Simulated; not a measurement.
The numbers below are computed, except where a source is named.
All-electron atom: Bh in [Hg] 5f14 6p4 6d7 7s2 (not the ground configuration).

Code: a radial shooting solver on a logarithmic mesh with Libxc functionals. Model: scalar-relativistic Kohn-Sham, BLYP, spin-polarised, spherical densities, finite nucleus; open shells are filled with parallel spins first (spin-orbit coupling, left out, can overturn this in heavy ions); Fermi nuclear charge, rms radius 5.97 fm (estimated from 0.836 A^(1/3) + 0.57 fm).

Energy parts (eV):
part                       energy
total                 -1128687.46
kinetic                1439556.12
electron-nucleus      -2958926.23
Hartree                 407729.38
exchange-correlation    -17046.73

Orbitals (lengths in bohr, moments of r in powers of bohr; <r^-3> diverges for s and p1/2; r(90%) holds 90 % of the orbital's charge):
| orbital | occ. | eigenvalue (eV) | <r^-3> | r(90%) | <r> |
|---|---|---|---|---|---|
| 1s up | 1 | -169882.4 | - | 0.0202 | 0.01069 |
| 1s down | 1 | -169882.2 | - | 0.0202 | 0.01069 |
| 2s up | 1 | -33824.90 | - | 0.0707 | 0.04483 |
| 2s down | 1 | -33824.74 | - | 0.0707 | 0.04483 |
| 2p up | 3 | -26218.92 | 93260 | 0.0725 | 0.04411 |
| 2p down | 3 | -26218.73 | 93260 | 0.0725 | 0.04411 |
| 3s up | 1 | -8945.389 | - | 0.172 | 0.1165 |
| 3s down | 1 | -8945.282 | - | 0.172 | 0.1165 |
| 3p up | 3 | -6900.769 | 24060 | 0.187 | 0.1247 |
| 3p down | 3 | -6900.659 | 24060 | 0.187 | 0.1247 |
| 3d up | 5 | -5533.845 | 2257 | 0.177 | 0.1146 |
| 3d down | 5 | -5533.708 | 2257 | 0.177 | 0.1146 |
| 4s up | 1 | -2485.289 | - | 0.356 | 0.2489 |
| 4s down | 1 | -2485.094 | - | 0.356 | 0.2489 |
| 4p up | 3 | -1822.215 | 6833 | 0.397 | 0.2757 |
| 4p down | 3 | -1822.024 | 6833 | 0.397 | 0.2757 |
| 4d up | 5 | -1301.462 | 600.5 | 0.419 | 0.2847 |
| 4d down | 5 | -1301.251 | 600.6 | 0.419 | 0.2847 |
| 4f up | 7 | -799.4107 | 140.4 | 0.415 | 0.2720 |
| 4f down | 7 | -799.2097 | 140.4 | 0.415 | 0.2720 |
| 5s up | 1 | -612.9907 | - | 0.698 | 0.4964 |
| 5s down | 1 | -612.5565 | - | 0.698 | 0.4965 |
| 5p up | 3 | -395.5030 | 1875 | 0.807 | 0.5695 |
| 5p down | 3 | -395.1169 | 1874 | 0.807 | 0.5694 |
| 5d up | 5 | -210.5645 | 142.2 | 0.938 | 0.6489 |
| 5d down | 5 | -210.0999 | 142.5 | 0.936 | 0.6481 |
| 6s up | 1 | -102.3899 | - | 1.48 | 1.048 |
| 6s down | 1 | -100.3688 | - | 1.47 | 1.043 |
| 6p up | 3 | -47.9654 | 332.1 | 1.88 | 1.314 |
| 6p down | 1 | -45.2462 | 336.6 | 1.88 | 1.312 |
| 5f up | 7 | -41.0981 | 21.64 | 1.27 | 0.8268 |
| 5f down | 7 | -40.0727 | 21.96 | 1.25 | 0.8199 |
| 7s up | 1 | -8.1044 | - | 4.05 | 2.758 |
| 7s down | 1 | -6.9703 | - | 4.27 | 2.881 |
| 6d up | 5 | -6.6235 | 12.77 | 3.11 | 2.021 |
| 6d down | 2 | -4.4295 | 11.40 | 3.40 | 2.156 |

The highest occupied level is 6d down at -4.429 eV. Spin moment in Bohr magnetons: 5. The electron density at the nucleus is 2.568e+07 e/bohr^3 (large components only).

Run time: the calculation behind this took 0.49 s of wall time on one thread of Arm Neoverse N1. The host was shared, so the time is rough.
